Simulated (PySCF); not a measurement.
## ²⁹Si chemical shifts

[PySCF 2.14: GFN2-xTB structure; PBE0/pcSseg-1 with gauge-including orbitals; one averaged value for each set of equivalent atoms; gas phase; relativity neglected; one conformer]

Shieldings were converted by a linear fit to measured shifts: ²⁹Si: δ = 279.94 − 0.822σ (rms 8.9 ppm, 72 shifts, 25.8 ppm with the 6 outliers that the fit left out vs TMS, solution or neat liquid). Occasional misses reach two or three times the rms, and more in compound classes unlike the fitted ones.

Question: Give the ²⁹Si shifts of `C#C[Si](O)(O)O[SiH2]CC#N`, `C=CCc1nc(O[SiH3])no1`, `C[SiH2][C@@H]1C[SiH2][C@@H]1C`, `C=Cc1nc(CO[SiH3])no1`, `C=CCN[Si@H](N)NC`.

Answer: 
| compound | environment | δ (ppm) |
| --- | --- | --- |
| [CH:1]#[C:2][Si:3]([OH:4])([OH:5])[O:6][SiH2:7][CH2:8][C:9]#[N:10] | Si7: silicon bonded to C, O, 2 H | -29.9 |
| [CH:1]#[C:2][Si:3]([OH:4])([OH:5])[O:6][SiH2:7][CH2:8][C:9]#[N:10] | Si3: silicon bonded to C, 3 O | -73.5 |
| C=CCc1nc(O[SiH3])no1 | silicon bonded to O, 3 H | -34.6 |
| [CH3:1][SiH2:2][C@@H:3]1[CH2:4][SiH2:5][C@@H:6]1[CH3:7] | Si5: silicon bonded to 2 C, 2 H, in a 4-membered ring | -27.8 |
| [CH3:1][SiH2:2][C@@H:3]1[CH2:4][SiH2:5][C@@H:6]1[CH3:7] | Si2: silicon bonded to 2 C, 2 H | -43.5 |
| C=Cc1nc(CO[SiH3])no1 | silicon bonded to O, 3 H | -41.2 |
| C=CCN[Si@H](N)NC | silicon bonded to 3 N, H | -35.5 |

Cost: 5 timed runs behind this (PBE0/pcSseg-1 NMR shielding; inputs of 17 to 21 atoms) took 48 to 87 s of wall time each (median 71 s), on one thread of Arm Neoverse N1 or Arm Neoverse V1. The hosts were shared, so the times are rough.
